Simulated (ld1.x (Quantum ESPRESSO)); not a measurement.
**Scattering properties, TM potential for Es (Z = 99)**

ld1.x (Quantum ESPRESSO) 7.5 input, shortened:

```
&input
   title='Es', zed=99., rel=2, dft='PBE', iswitch=3,
   config='[Rn] 5f10 6d0 7s0 7p0', rel_dist='average'
 /
 &inputp
   pseudotype=2, tm=.true., lloc=2,
   nlcc=.true., new_core_ps=.true., rcore=1.05
 /
4
7S  1  0   0.00   0.00  2.75  2.75  0.0
7P  2  1   0.00   0.00  3.20  3.20  0.0
5F  4  3  10.00   0.00  1.50  1.50  0.0
6D  3  2   0.00   0.00  3.45  3.45  0.0
 &test
   configts(1)='5f10 6d0 7s0 7p0'
 /
```

Open shells are filled in proportion to 2j + 1 (rel_dist='average').

The phase is arctan(r·u′/u) with u = r·R(r), unwrapped; energies in Ry, scanned from -4 to 5 Ry. A pole is an energy at which the radial function vanishes at the test radius. The pseudo phase is shifted by a multiple of π to meet the all-electron one at the reference energy, and phase errors are pseudo minus all-electron; the curves can meet again beyond the range given. Levels narrower than the energy grid can be missing from the lists of poles. Where the grid stepped over a known ghost or core level, its pole and its step of π were put in at the level’s energy. n/a: not evaluated, since a narrow level or a reset projector energy made the automatic matching unsafe.

For each channel, where are the poles, and over which energies does the pseudopotential scatter like the atom?

```json
{"channel": "s", "radius (bohr)": "3.76", "reference energy (Ry)": "-1.78", "poles, all-electron": "-1.21, 3.19", "poles, pseudo": "-2.39, -1.20, 2.57", "unbroken range about the reference energy with phases within 0.05 rad": "-2.2 to 0.5", "phase error 1 Ry above the reference energy (rad)": "+0.004"}
{"channel": "p1/2", "radius (bohr)": "3.76", "reference energy (Ry)": "-1.39", "poles, all-electron": "-0.48, 4.10", "poles, pseudo": "-0.74, -0.06, 4.27", "unbroken range about the reference energy with phases within 0.05 rad": "below -0.8", "phase error 1 Ry above the reference energy (rad)": "-2.967"}
{"channel": "p3/2", "radius (bohr)": "3.76", "reference energy (Ry)": "-1.21", "poles, all-electron": "-3.56, 0.13", "poles, pseudo": "-1.21, 0.35, 4.23", "unbroken range about the reference energy with phases within 0.05 rad": "-1.2 to -1.0", "phase error 1 Ry above the reference energy (rad)": "+0.035"}
{"channel": "d3/2", "radius (bohr)": "3.76", "reference energy (Ry)": "-1.77", "poles, all-electron": "-1.59, 1.68", "poles, pseudo": "-1.52, 1.68", "unbroken range about the reference energy with phases within 0.05 rad": "not even at the reference energy", "phase error 1 Ry above the reference energy (rad)": "+0.041"}
{"channel": "d5/2", "radius (bohr)": "3.76", "reference energy (Ry)": "-1.69", "poles, all-electron": "-1.48, 1.85", "poles, pseudo": "-1.52, 1.68", "unbroken range about the reference energy with phases within 0.05 rad": "not even at the reference energy", "phase error 1 Ry above the reference energy (rad)": "-0.030"}
{"channel": "f5/2", "radius (bohr)": "3.76", "reference energy (Ry)": "-2.54", "poles, all-electron": "0.56, 4.41", "poles, pseudo": "0.69", "unbroken range about the reference energy with phases within 0.05 rad": "n/a", "phase error 1 Ry above the reference energy (rad)": "n/a"}
{"channel": "f7/2", "radius (bohr)": "3.76", "reference energy (Ry)": "-2.40", "poles, all-electron": "-2.40, 0.60, 4.48", "poles, pseudo": "-2.40, 0.72", "unbroken range about the reference energy with phases within 0.05 rad": "below -0.7", "phase error 1 Ry above the reference energy (rad)": "+0.003"}
```

Note: ghost states, extra bound levels that the all-electron valence spectrum of the same l lacks: s at -32.5 eV, p3/2 at -16.5 eV, p1/2 at -9.6 eV. A true bound ghost makes a file unfit for plane-wave use.

Phases in the s channel:

| E (Ry) | all-electron | pseudo |
| --- | --- | --- |
| -4.00 | 1.382 | 4.522 |
| -3.52 | 1.351 | 4.491 |
| -3.04 | 1.298 | 4.436 |
| -2.56 | 1.169 | 4.286 |
| -2.08 | 0.364 | 0.395 |
| -1.60 | -1.371 | -1.370 |
| -1.12 | -1.594 | -1.592 |
| -0.64 | -1.698 | -1.694 |
| -0.16 | -1.809 | -1.805 |
| 0.32 | -2.054 | -2.068 |
| 0.80 | -3.287 | -3.539 |
| 1.28 | -4.337 | -4.421 |
| 1.76 | -4.544 | -4.595 |
| 2.24 | -4.628 | -4.673 |
| 2.72 | -4.677 | -4.729 |
| 3.20 | -4.713 | -4.785 |
| 3.68 | -4.744 | -4.876 |
| 4.16 | -4.777 | -5.212 |
| 4.64 | -4.817 | -7.351 |

Timing: the run behind this took 9.1 s on one thread (processor not recorded).
